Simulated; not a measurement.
Reactions of `[OH][AlH][CH]=CF`.

Program: an electronic-structure code. Geometries: PBE0-D4/def2-TZVP. ΔE: electronic, gas phase. CBS: MP2 limit from def2 TZ/QZ plus the TZ coupled-cluster correction, frozen cores. This one scheme is used for every species. Double bonds are as drawn, so ΔE can hold a change between cis and trans. Functionals use def2-TZVPP. B3LYP here is the variant with VWN-RPA as its local correlation; programs differ in this. For Br outer-core shells are correlated without core-valence functions, which leaves a few kJ/mol of doubt a bond. Scalar relativity is left out up to krypton. Each species was taken in one conformer, which may not be the lowest. Close contacts that the SMILES don't draw, and that count in the energies: Br···Al 2.72 Å in `[OH][AlH][CH2]Br`; F···Al 2.04 Å in `[OH][AlH][S]BF`.

```tsv
reaction	CCSD(T)/CBS(def2) (kJ/mol)
`[OH][AlH]/[CH]=C/F` + H₂O → `O/C=C\F` + `[OH][AlH2]`	103
`[OH][AlH]/[CH]=C/F` + `CBr` → `[OH][AlH][CH2]Br` + `C=CF`	17
`[OH][AlH]/[CH]=C/F` + CH₃SH → `C[S][AlH][OH]` + `C=CF`	-86
`[OH][AlH]/[CH]=C/F` + H₂O → `[OH][AlH][OH]` + `C=CF`	-113
`[OH][AlH]/[CH]=C/F` + `FBS` → `[OH][AlH][S]BF` + `C=CF`	?
`[OH][AlH]/[CH]=C/F` + H₂S → `F/C=C\S` + `[OH][AlH2]`	?
`[OH][AlH]/[CH]=C/F` + `COC` → `CO[CH2][AlH][OH]` + `C=CF`	49
```

Problem. Fill in the missing values. (Estimate.)

Solution. The calculation gave: `[OH][AlH]/[CH]=C/F` + `FBS` → `[OH][AlH][S]BF` + `C=CF`: -104.9 kJ/mol; `[OH][AlH]/[CH]=C/F` + H₂S → `F/C=C\S` + `[OH][AlH2]`: +71.3 kJ/mol.

Largest T1 diagnostic: 0.014, for `[OH][AlH][S]BF`.

Wall times of runs on species here (3 to 12 atoms): PBE0-D4/def2-TZVPP single point (16 runs), 0.2 to 4.7 s each; PBE0-D4/def2-TZVP relaxation (16 runs), 0.6 to 62 s each; CCSD(T)/def2-TZVPP single point (16 runs), 0.3 s to 2.4 min each; PBE0-D4/def2-TZVP vibrational analysis (15 runs), 0.8 s to 2.9 min each. They ran on 2 to 4 threads of various Arm Neoverse and Intel Xeon processors (where recorded). Some hosts were shared, so the times are rough. The program was a development build.
